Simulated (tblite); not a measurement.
Species: C₂H₁₀NP₂Si₂ (doublet state).
Cartesian coordinates in Å at the GFN2-xTB level; atoms count from 1:
```
atom  x, y, z in Å
C1    -1.726   -1.661    0.558
N2    -1.291   -0.400    0.275
C3    -2.241    0.496   -0.335
Si4    0.271    0.131    0.797
P5     1.004    1.860   -0.453
Si6    2.831    0.522   -0.639
P7     1.948   -1.331    0.316
H8    -2.636   -2.011    0.115
H9    -1.026   -2.344    0.993
H10   -2.731    0.010   -1.182
H11   -3.008    0.790    0.387
H12   -1.725    1.390   -0.682
H13    0.327    0.391    2.248
H14    1.472    2.599    0.615
H15    3.201    0.363   -2.044
H16    3.949    0.994    0.177
H17    1.374   -1.788   -0.856
```

Computed values, GFN2-xTB/tblite, gas phase, harmonic and unscaled. This tight-binding method is rough: wavenumbers can miss measured ones by several per cent, in bad cases by 10 to 20. Modes of hydrogen on phosphorus and silicon can be 10 to 20 % off. One conformer, not necessarily the lowest. Open shells enter through the occupations alone, without spin polarisation, and single modes of such species can be off by tens of per cent.

Harmonic wavenumbers (cm⁻¹): 34.7, 41.2, 95.9, 133.7, 152.2, 211.8, 220.5, 277.7, 315.9, 366.5, 387.6, 392.6, 424.8, 432.0, 452.1, 466.0, 488.5, 528.0, 594.3, 608.0, 643.5, 667.5, 671.6, 696.6, 735.4, 743.4, 996.1, 1057.8, 1088.7, 1255.9, 1330.7, 1401.8, 1422.1, 1460.8, 1484.8, 2108.7, 2238.0, 2254.7, 2315.5, 2335.4, 2947.5, 2976.6, 3005.3, 3133.6, 3187.1.

A = 1873, B = 951.4, C = 692.1 MHz; mass 165.983 u (most abundant isotopes); point group C1, symmetry number 1; spin multiplicity 2.

Task: Zero-point energy?

Result: Half the sum of the wavenumbers: 24392 cm⁻¹ = 291.79 kJ/mol.

Task: What is S at 298.15 K and 1 bar for an ideal gas of classical rigid rotors and harmonic oscillators?

Result: Translation 172.61, rotation 125.29, vibration 156.78, spin (R ln 2) 5.76: S = 460.4 J/(mol K).

Task: And Cp and H(298.15 K) − H(0)?

Result: Cp = 192.35 J/(mol K), of which vibrations give 159.09 (their classical limit is 45 R = 374.2); H(298.15 K) − H(0) = 34.47 kJ/mol without the zero-point energy, 24.55 from vibrations.

Task: Which modes carry the vibrational entropy at 298.15 K?

Result: 34.7 cm⁻¹: 23.18; 41.2 cm⁻¹: 21.76; 95.9 cm⁻¹: 14.79; 133.7 cm⁻¹: 12.10; 152.2 cm⁻¹: 11.06; 211.8 cm⁻¹: 8.49 J/(mol K); the other 39 give 65.39 together.

Task: How do the functions run with temperature in this model?

Result: 
| T (K) | S (J/(mol K)) | Cp (J/(mol K)) | H − H(0) (kJ/mol) | G − H(0) (kJ/mol) | ln q(vib) |
| --- | --- | --- | --- | --- | --- |
| 50 | 264.1 | 59.3 | 2.27 | -10.94 | 0.93 |
| 100 | 313.6 | 87.2 | 5.92 | -25.44 | 2.45 |
| 373.15 | 506.5 | 218.3 | 49.91 | -139.10 | 11.41 |
| 500 | 575.3 | 251.8 | 79.84 | -207.82 | 15.40 |
| 750 | 686.7 | 297.1 | 148.87 | -366.13 | 22.50 |
| 1000 | 776.5 | 327.1 | 227.13 | -549.38 | 28.71 |

q(vib) and H(0) count from the zero-point level.

Hindered rotation and anharmonicity are outside this model. Other conformers, if any are populated, would add a mixing term that is left out. The structure is chiral; the term R ln 2 for an equal mix with its mirror image is left out.

The GFN2-xTB harmonic vibrations run behind this (17 atoms in its input) needed 1.1 s of wall time on one thread of Intel Xeon at 2.6 GHz, with a peak memory of 0.18 GiB. The host was shared with other jobs.
